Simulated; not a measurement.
The same ligand exchange along the group C, Si, Ge.

Computed with an electronic-structure code on PBE0-D4/def2-TZVP structures; ΔE is electronic, products minus reactants. CCSD(T)/CBS adds triple-zeta CCSD(T) − MP2 to the extrapolated MP2 energy (def2 sets, frozen cores). This one scheme is used for every species. Functionals use def2-TZVPP. B3LYP here is the variant with VWN-RPA as its local correlation; programs differ in this. For Br, Ge outer-core shells are correlated without core-valence functions, which leaves a few kJ/mol of doubt a bond. Scalar relativity is left out up to krypton.

```
                                                        reaction  MP2/CBS(def2) (kJ/mol)  B3LYP-D4 (kJ/mol)  CCSD(T)/CBS(def2) (kJ/mol)
                          `CC(F)(F)F` + HBr → `FC(F)(F)Br` + CH₄                      60                 54                          63
              `F[Si](F)(F)[SiH3]` + HBr → `F[Si](F)(F)Br` + SiH₄                    -103                -86                         -93
`[F][Ge]([F])([F])[GeH3]` + HBr → `[F][Ge]([F])([F])[Br]` + GeH₄                     -27                -20                         -23
```

Largest T1 diagnostic: 0.013, for `F[Si](F)(F)[SiH3]`.

Wall-clock times of runs on species here (2 to 8 atoms): PBE0-D4/def2-TZVPP single point (10 runs), 0.25 to 4.7 s each; PBE0-D4/def2-TZVP vibrational analysis (10 runs), 1.7 s to 2.6 min each. They ran on 2 to 4 threads of various AMD EPYC and Arm Neoverse processors (where recorded). Some hosts were shared, and the program was a development build.
